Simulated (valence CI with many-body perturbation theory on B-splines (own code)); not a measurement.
## At2+: calculated level list

Computed by configuration interaction combined with many-body perturbation theory (CI+MBPT): five valence electrons over a frozen Dirac-Fock core [Xe] 4f14 5d10, a basis of 9 s, 9 p, 8 d, 6 f, 3 g, 1 h functions for each j, with the one-electron correlation potential Σ1, the two-electron term Σ2, the three-electron term Σ3, Breit, model QED; selected CI, second order for the rest, scaled by the run's own slope (own B-spline code, finite nucleus).

No measured spectrum was set against this ion. As an estimate, levels hold to about 250 cm⁻¹ or 0.2 % of their energy and the worst to 1 %, as in measured heavy ions of charge 2 to 7. Among the levels kept, up to 1700 cm⁻¹ of a level comes from second order outside the variational space, and about a tenth of that is noise between levels of different J, which matters for small intervals.

Levels 1 to 36 of 36, with energies above the lowest level, (6s^2 6p1/2^2 6p3/2) J=3/2. "Leading %" is the weight of the configuration and term that name the level; weights of strongly mixed levels are sums over their largest components and can fall short, so below about 35 % the name and the second component can differ from the true leading terms, or belong to a minority configuration. In the jj column 3d3/2^4 stands for four electrons in 3d with j = 3/2. Lifetimes count E1, E2, E3, M1 and M2 decay at the calculated energies, and are blank where another channel may lead or the interval is too uncertain; long ones can be off by a factor of two.

```
No.  Configuration  Term    J  E (eV)  Leading %   Second component  Lifetime      g                     Leading jj
  1         6s²6p³   ⁴S°  3/2   0.000         43    34 % 6s²6p³ ²P°            1.522      6s^2 6p1/2^2 6p3/2 (91 %)
  2         6s²6p³   ²D°  3/2   2.882         51    42 % 6s²6p³ ⁴S°   3.66 ms  1.345      6s^2 6p1/2 6p3/2^2 (92 %)
  3         6s²6p³   ²D°  5/2   3.620         96                      14.9 ms  1.200      6s^2 6p1/2 6p3/2^2 (96 %)
  4         6s²6p³   ²P°  1/2   4.727         96                      2.63 ms  0.666      6s^2 6p1/2 6p3/2^2 (96 %)
  5         6s²6p³   ²P°  3/2   7.694         58    26 % 6s²6p³ ²D°    942 μs  1.269            6s^2 6p3/2^3 (93 %)
  6       6s²6p²7s    ⁴P  1/2  11.618         54   21 % 6s²6p²7s ²P    518 ps  2.082         6s^2 6p1/2^2 7s (93 %)
  7       6s²6p²6d    ⁴F  3/2  11.989         39   19 % 6s²6p²6d ²D   4.52 ns  0.793      6s^2 6p1/2^2 6d3/2 (89 %)
  8       6s²6p²6d    ⁴P  5/2  12.425         19      17 % 6s6p⁴ ⁴P    829 ps  1.315      6s^2 6p1/2^2 6d5/2 (69 %)
  9          6s6p⁴    ⁴P  5/2  13.679         47   15 % 6s²6p²6d ⁴F   1.13 ns  1.374      6s 6p1/2^2 6p3/2^2 (53 %)
 10       6s²6p²7p   ⁴D°  1/2  14.435         43  34 % 6s²6p²7p ²P°   4.73 ns  0.673      6s^2 6p1/2^2 7p1/2 (93 %)
 11       6s²6p²6d    ⁴F  3/2  14.533         27   22 % 6s²6p²6d ²P   22.4 ns  1.110  6s^2 6p1/2 6p3/2 6d3/2 (54 %)
 12       6s²6p²7s    ⁴P  3/2  14.704         80    8 % 6s²6p²7s ²P    560 ps  1.680     6s^2 6p1/2 6p3/2 7s (88 %)
 13       6s²6p²7s    ²P  1/2  14.790         43   17 % 6s²6p²7s ⁴P    564 ps  1.387     6s^2 6p1/2 6p3/2 7s (60 %)
 14          6s6p⁴    ⁴P  1/2  14.952         29      17 % 6s6p⁴ ²S   4.16 ns  2.163      6s 6p1/2^2 6p3/2^2 (39 %)
 15       6s²6p²6d    ²F  5/2  15.139         48   41 % 6s²6p²6d ⁴F   3.26 ns  0.959  6s^2 6p1/2 6p3/2 6d3/2 (90 %)
 16       6s²6p²7s    ²D  3/2  15.268         22   12 % 6s²6p²7s ²P    799 ps  1.091     6s^2 6p1/2 6p3/2 7s (37 %)
 17       6s²6p²7s    ²D  5/2  15.313         49   43 % 6s²6p²7s ⁴P    547 ps  1.377     6s^2 6p1/2 6p3/2 7s (90 %)
 18       6s²6p²6d    ⁴D  1/2  15.319         68   14 % 6s²6p²6d ²P   3.28 ns  0.287  6s^2 6p1/2 6p3/2 6d3/2 (83 %)
 19       6s²6p²6d    ⁴F  7/2  15.322         62   27 % 6s²6p²6d ⁴D   10.7 ns  1.276  6s^2 6p1/2 6p3/2 6d5/2 (88 %)
 20       6s²6p²7p   ⁴D°  3/2  15.373         26  21 % 6s²6p²7p ⁴P°   2.44 ns  1.338      6s^2 6p1/2^2 7p3/2 (93 %)
 21       6s²6p²6d    ⁴D  3/2  15.474         39   17 % 6s²6p²6d ⁴P   1.81 ns  1.236  6s^2 6p1/2 6p3/2 6d5/2 (56 %)
 22       6s²6p²7s    ²D  3/2  15.584         26   24 % 6s²6p²6d ²P    998 ps  1.200     6s^2 6p1/2 6p3/2 7s (46 %)
 23       6s²6p²6d    ²F  7/2  15.657         44   22 % 6s²6p²6d ⁴D   14.9 ns  1.166  6s^2 6p1/2 6p3/2 6d3/2 (67 %)
 24       6s²6p²6d    ²D  5/2  15.814         29   20 % 6s²6p²6d ⁴D    752 ps  1.186  6s^2 6p1/2 6p3/2 6d5/2 (82 %)
 25       6s²6p²6d    ⁴F  9/2  15.943         51   45 % 6s²6p²6d ²G    180 ms  1.229  6s^2 6p1/2 6p3/2 6d5/2 (91 %)
 26       6s²6p²6d    ⁴P  5/2  16.596         22   20 % 6s²6p²6d ²D    106 ps  1.325  6s^2 6p1/2 6p3/2 6d3/2 (58 %)
 27       6s²6p²6d    ²G  7/2  17.054         40   40 % 6s²6p²6d ²F    220 ps  1.064  6s^2 6p1/2 6p3/2 6d5/2 (70 %)
 28       6s²6p²6d    ²P  1/2  17.062         56   10 % 6s²6p²6d ⁴P    172 ps  0.927  6s^2 6p1/2 6p3/2 6d5/2 (38 %)
 29       6s²6p²6d    ²D  3/2  17.151         24   17 % 6s²6p²6d ²P    134 ps  1.095  6s^2 6p1/2 6p3/2 6d5/2 (52 %)
 30       6s²6p²6d    ²D  5/2  17.166         38   30 % 6s²6p²6d ²F    133 ps  1.170  6s^2 6p1/2 6p3/2 6d5/2 (56 %)
 31       5f6s²6p²   ⁴G°  5/2  17.295         37  20 % 5f6s²6p² ²F°   1.66 ns  0.839      5f5/2 6s^2 6p1/2^2 (91 %)
 32       6s²6p²6d    ²D  3/2  17.354         33      32 % 6s6p⁴ ⁴P    115 ps  1.329  6s^2 6p1/2 6p3/2 6d3/2 (37 %)
 33       5f6s²6p²   ²F°  7/2  17.466         23  20 % 5f6s²6p² ⁴D°   1.97 ns  1.148      5f7/2 6s^2 6p1/2^2 (91 %)
 34       6s²6p²7p   ²S°  1/2  17.571         34  31 % 6s²6p²7p ⁴D°   4.18 ns  1.541  6s^2 6p1/2 6p3/2 7p1/2 (90 %)
 35          6s6p⁴    ⁴P  1/2  17.636         25   24 % 6s²6p²6d ²S   99.3 ps  2.078  6s^2 6p1/2 6p3/2 6d3/2 (36 %)
 36       6s²6p²7p   ⁴D°  3/2  17.754         54  22 % 6s²6p²7p ²D°   4.30 ns  1.171  6s^2 6p1/2 6p3/2 7p1/2 (93 %)
```

Where two levels of one J and parity lie close, their mixing, g and order are uncertain.

The ionisation energy to 6s²6p² ³P0 of the next ion comes out as 26.496 eV (NIST: 26.58 ± 0.05 eV (semi-empirical)). All 36 levels together are meant to be complete up to 18.008 eV.

Cost: the run behind this took 4.6 min of wall time on one thread of Arm Neoverse V1. The host was shared with other jobs.
